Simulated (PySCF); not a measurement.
Input for PySCF:
```python
from pyscf import gto, scf, dft

mol = gto.Mole()
mol.atom = '''
    C     0.00184574    0.00147866    0.33702587
    H     0.00789083    0.00632154    1.44084271
    F     0.02727377    1.24268325   -0.13386700
    F     1.06198689   -0.64643979   -0.13124532
    F    -1.09136790   -0.59793163   -0.11966522
'''
mol.basis = 'cc-pvtz'
mol.verbose = 4
mol.symmetry = True
mol.build()

mf = dft.RKS(mol)
mf.xc = 'blyp'
mf = mf.density_fit(auxbasis='def2-universal-jkfit')
mf.kernel()
mf.analyze()
```

Q: Predict the HOMO-LUMO gap from DF-BLYP/cc-pVTZ (PySCF).

A: 10.11 eV

Q: Estimate the dipole moment that DF-BLYP/cc-pVTZ returns for this input.

A: 1.40 D

Q: What HOMO energy does DF-BLYP/cc-pVTZ give?

A: -9.26 eV

Q: Give the number of basis functions at the level DF-BLYP/cc-pVTZ.

A: 134
